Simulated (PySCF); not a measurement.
Electronic absorption of [W(SH)(CO)5]-

Compound: [W(SH)(CO)5]-, C₅HO₅SW (charge -1 and singlet state).
SMILES: `[O+]#[C-]->[W-]([SH])(<-[C-]#[O+])(<-[C-]#[O+])(<-[C-]#[O+])<-[C-]#[O+]`

Theory: TDDFT PBE0/def2-SVPD, vertical, gas phase, core orbitals frozen in the response, def2 core potentials past Kr in PySCF. Isolated species at its PBE0-D3(BJ)/def2-SVP geometry, gas phase. Spin–orbit coupling is left out.

Q: List the vertical singlet excitations with oscillator strengths and describe the spectrum.

A: 

```tsv
state	E (eV)	E (hartree)	f	|μ| (D)	main configurations (H = HOMO, L = LUMO)
S1	2.53	0.0931	0.0024	0.50	H→L (97%)
S2	2.79	0.1026	0.0000	0.03	H→L+1 (92%)
S3	2.86	0.1053	0.0039	0.60	H→L+2 (91%)
S4	3.22	0.1182	0.0036	0.54	H-1→L (72%), H→L+3 (22%)
S5	3.36	0.1234	0.0056	0.66	H→L+3 (62%), H-2→L+1 (15%), H-1→L (10%)
S6	3.38	0.1243	0.0033	0.51	H-1→L+1 (57%), H-1→L+2 (21%)
S7	3.43	0.1261	0.0011	0.29	H-1→L+2 (75%), H-1→L+1 (18%)
S8	3.55	0.1306	0.0005	0.19	H-2→L (87%), H-1→L+1 (12%)
S9	3.85	0.1415	0.0003	0.14	H-1→L+3 (44%), H-2→L+2 (42%), H-3→L (12%)
S10	3.96	0.1456	0.0015	0.31	H-3→L (69%), H-1→L+3 (28%)
```

Triplets, Tamm–Dancoff:

```
state  E (eV)  λ (nm)  main configurations (H = HOMO, L = LUMO)
   T1    2.24   553.8                                 H→L (97%)
   T2    2.71   458.3                  H→L+1 (64%), H→L+2 (30%)
   T3    2.74   452.6                  H→L+2 (62%), H→L+1 (30%)
   T4    2.77   447.3                  H-1→L (76%), H→L+3 (20%)
```

The lowest singlet comes at 489 nm (245 kJ/mol) in the visible; it is very weak; its leading configuration is HOMO→LUMO (97%). The most intense listed level is S5 at 3.36 eV (369 nm, f = 0.0056), 0.82 eV above S1. For S1 the Löwdin share of tungsten is 22% in HOMO and at most 11% in LUMO. Weighted by f, the mean energy of these states is 3.22 eV. The listed states span 1.43 eV, and the widest gap between neighbours is 0.35 eV (S3 to S4). 4 computed singlets (S1 to S4) lie in the visible range (380 to 750 nm), the largest f among them at 433 nm, f = 0.0039; light of that wavelength is violet to blue, and its complementary colour is yellow-green to yellow; a Tamm–Dancoff triplet lies at 554 nm, without intensity as long as spin–orbit coupling is left out. No detachment energy is given for this anion; states above it aren't bound, and a finite basis only mimics them. The window holds the lowest 10 singlets.

The run took 3.3 min of wall time (grids of density and orbitals included) on one thread of an Intel Xeon at 2.70 GHz, shared host with 64 logical CPUs at a one-minute load of 61, and the process peaked at 1.5 GiB of memory.
